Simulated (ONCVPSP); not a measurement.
# americium: one change to an ONCV potential, before and after

- Element: americium (Am)
- Generator: ONCVPSP 4.0.1
- Type: optimised norm-conserving Vanderbilt (ONCV)
- Functional: PBEsol
- Relativity: scalar-relativistic
- Frozen core: [Xe] 4f14 5d10
- Valence charge: 17
- Reference configuration: 5f7 6s2 6p6 7s2
- Partial waves: 6s+7s: rc 2.35 bohr, ncon 5, nbas 9, qcut 4.8 1/bohr, 2 projectors; 6p: rc 1.60 bohr, ncon 4, nbas 8, qcut 5.6 1/bohr, 2 projectors, debl 2.7 Ha; d scattering state at 0.46 Ha: rc 2.55 bohr, ncon 4, nbas 7, qcut 4.1 1/bohr, 3 projectors, debl 2.1 Ha; 5f: rc 1.40 bohr, ncon 5, nbas 10, qcut 12.6 1/bohr, 2 projectors, debl 0.5 Ha
- Local potential: polynomial inside 1.05 bohr (lpopt 5, dvloc0 3 Ha)
- Core correction: Teter function fitted to the true core (icmod 2), fcfact 0.7

In the d channel the program set the typed energies aside and used 0.050, 2.150, 4.250 Ha.

Change: all radii but the core radius scaled by about 1.03 (s 2.42, p 1.66, d 2.64, f 1.44 bohr); local potential polynomial inside 1.08 bohr (lpopt 5, dvloc0 3 Ha).

Cutoffs: the cutoffs (Ha) at which the residual kinetic energy of the hardest occupied pseudo-wave falls to 1 and 0.1 mHa per electron; they do not see the model core or the augmentation charge, which bear on the density cutoff. Errors are all-electron minus pseudo energies relative to the spin-unpolarised reference configuration.

**Question.** How do hardness, ghosts and transferability respond?

**Answer.** The potential gets neither clearly harder nor softer (60 Ha and 68 Ha → 59 Ha and 67 Ha); the bound ghosts move from p, s to s; the lowest positive-energy flag moves from d at 164.6 eV to p at 4.0 eV; the errors of the 3 common tests hardly move.

| quantity | base | changed |
| --- | --- | --- |
| cutoff, loose | 60 Ha | 59 Ha |
| cutoff, tight | 68 Ha | 67 Ha |
| loose cutoff by channel | s 9.6 Ha, p 16 Ha, f 60 Ha | s 9.2 Ha, p 15 Ha, f 59 Ha |
| bound ghosts | s, p | s |
| GHOST(+) flags under 300 eV | d at 164.6 eV | p at 4.0 eV, d at 172.0 eV |
| tests with a reliable result | 3 of 4 | 3 of 4 |
| error for 5f7 6s2 6p6 7s1, meV [ΔE 6.42 eV] | -4.6 | -4.6 |
| error for 5f7 6s2 6p6 7s0, meV [ΔE 18.22 eV] | -12 | -12 |
| error for 5f7 6s1 6p6 7s2, meV [ΔE 56.11 eV] | -120 | -133 |
| rms error of d²Exc/dni dnj with the model core, mHa | 1.07 | 1.15 |

 A true bound ghost makes a file unfit for plane-wave use even where its test errors are small: the radial tests pick states by their node count and pass the ghost by.

Time and hardware: of two timed runs behind this, the shorter needed 6.9 s of wall time and the longer 7.1 s, on one thread (processor not recorded).
